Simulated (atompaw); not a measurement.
# Reading a pseudo-wave (Am)

Columns: radius, all-electron u(r) and pseudo u(r) of the 6s shell (level -50.63 eV) of americium in the configuration [Xe] 4f14 5d10 5f7 6s2 6p6 6d0.5 7s1.5 7p0; PBEsol, scalar-relativistic, PAW (atompaw) scheme, atompaw 4.2.0.5.

```
r (bohr)  all-electron  pseudo
   0.098       -0.2827  0.1699
   0.196        0.2915  0.3357
   0.294        0.2441  0.4933
   0.392       -0.2860  0.6391
   0.490       -0.5654  0.7696
   0.588       -0.4766  0.8818
   0.687       -0.1647  0.9742
   0.785        0.2029  1.0434
   0.883        0.5299  1.0895
   0.981        0.7750  1.1127
   1.079        0.9319  1.1139
   1.177        1.0116  1.0947
   1.275        1.0306  1.0578
   1.373        1.0061  1.0060
   1.471        0.9522  0.9425
   1.569        0.8809  0.8706
   1.667        0.8007  0.7935
   1.765        0.7178  0.7141
   1.863        0.6365  0.6351
   1.962        0.5585  0.5583
   2.060        0.4871  0.4871
   2.158        0.4223  0.4223
   2.256        0.3642  0.3642
   2.354        0.3127  0.3127
   2.452        0.2675  0.2675
   2.550        0.2281  0.2281
```

(1) How many radial nodes do the two functions have?

(2) At about which radius was the pseudo-wave matched?

(3) Where does each function peak?

(4) Is the pseudo-wave norm-conserving?

Answers

(1) The all-electron 6s function has n − l − 1 = 5 (the table is too coarse to show those close to the nucleus); the pseudo-wave has 0, since the states of the same l below it are removed with the core.

(2) 2.10 bohr. The columns agree to 0.0005 from 1.96 bohr on; several derivatives are matched, so the curves merge somewhat inside the radius.

(3) Outermost all-electron maximum near 1.27 bohr, pseudo maximum near 1.08 bohr (to the table’s step).

(4) No, it belongs to a PAW set: the norm inside the radius is not constrained, and the difference is carried by the augmentation charge.

The atompaw run behind this needed 15 s on one thread (processor not recorded).
